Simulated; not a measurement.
The numbers below are computed, except where a source is named.
Valence configurations of the californium ion Cf3+ (all share [Rn]). Level of theory: scalar-relativistic Kohn-Sham, SCAN, spin-polarised, spherical densities, finite nucleus; open shells are filled with parallel spins first (spin-orbit coupling, left out, can overturn this in heavy ions); meta-GGA in the generalised Kohn-Sham scheme; Fermi nuclear charge, rms radius 5.84 fm (estimated from 0.836 A^(1/3) + 0.57 fm) (a radial shooting solver on a logarithmic mesh with Libxc functionals). Energies are relative to 5f9; eigenvalues in eV for spin up.

valence          E (eV)  moment (Bohr magnetons)    e(5f)    e(6d)    e(7p)    e(7s)
5f9               0.000                        5  -34.156        -        -        -
5f8 6d1           7.873                        7  -39.000  -25.868        -        -
5f7 6d2          17.404                        9  -44.024  -27.758        -        -
5f8.5 6d0.5       3.750                        6  -36.554  -24.853        -        -
5f7.5 6d1.5      12.412                        8  -41.491  -26.834        -        -
5f7.5 6d1 7s0.5  12.896                        8  -42.524  -27.647        -  -26.659
5f7 6d1 7s1      18.621                        9  -46.121  -29.401        -  -28.112
5f8.5 7p0.5       7.664                        6  -38.344        -  -18.320        -

NIST lists [Rn] 5f9 as the ground configuration; this level of theory agrees among the configurations tried. The energies are those of spherical high-spin densities, not of single terms. No valid solution was reached for [Rn] 5f8 7s1; [Rn] 5f8.5 7s0.5.

Cost: 10 timed runs behind this (2 unconverged or failed) lasted 0.3 to 0.35 s of wall time each (median 0.32 s), on one thread (processor not recorded).
